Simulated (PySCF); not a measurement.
Input of a run (PBE0-D3(BJ)/def2-SVP geometry optimisation, gas phase (PySCF 2.14.0)), started from a GFN2-xTB structure with every atom displaced at random (by about 0.01 Å):
```
{"job": {"xc": "PBE0", "basis": "def2-SVP", "d3": "d3bj", "grid": 1, "maxiter": 30, "shake": 0.01, "kind": "geom"}, "charge": 0, "multiplicity": 1}
C      1.648530    -0.192490    -0.002270
C      0.436080     0.046270     0.004620
B     -1.060010     0.278160     0.009700
Br    -2.165400    -1.172000    -0.160090
H      2.662060    -0.350550    -0.027270
H     -1.497090     1.360600     0.130650
```

Output (energies in Eh, forces in Eh/bohr):
```
step   0  E = -2675.56287600  max force = 0.075831
step   1  E = -2675.56707335  max force = 0.014559
step   2  E = -2675.56757594  max force = 0.007059
step   3  E = -2675.56765834  max force = 0.017712
step   4  E = -2675.56814690  max force = 0.006266
step   5  E = -2675.56815584  max force = 0.002114
step   6  E = -2675.56820273  max force = 0.000366
step   7  E = -2675.56820298  max force = 0.000083
optimisation converged
```

**Question.** Summarise the run.

**Answer.** The energy falls by 3.3 kcal/mol over 8 energy and gradient evaluations, the largest force component goes from 0.0758 to 8.3e-05 Eh/bohr, and the atoms move by 0.048 Å rms after alignment. The bond that changes most is B3–Br4 (ends: three-coordinate boron; bromine bonded to B), which lengthens by 0.071 Å. Bonds longer at the end by more than 0.005 Å: 3 of 5; shorter: 2. Among the angles that change most is Br4–B3–H6, from 121.0° to 117.4°. The energy never rose by more than 1e-6 Eh on the way. The first step brought 79 % of the lowering.

**Question.** What are the final bond lengths?

**Answer.** C1≡C2 1.219 Å, C2–B3 1.509 Å, B3–Br4 1.902 Å, C1–H5 1.076 Å, B3–H6 1.203 Å. Numbering counts from 1 in the input's order; the species is `C#CBBr`.

The run used 84 basis functions and 54 SCF cycles in all. Hardware: an Arm Neoverse V2 with one thread, no GPU (shared host). Cost: 15 s, 0.35 GiB resident at most.

Not checked by PBE0-D3(BJ)/def2-SVP frequencies.
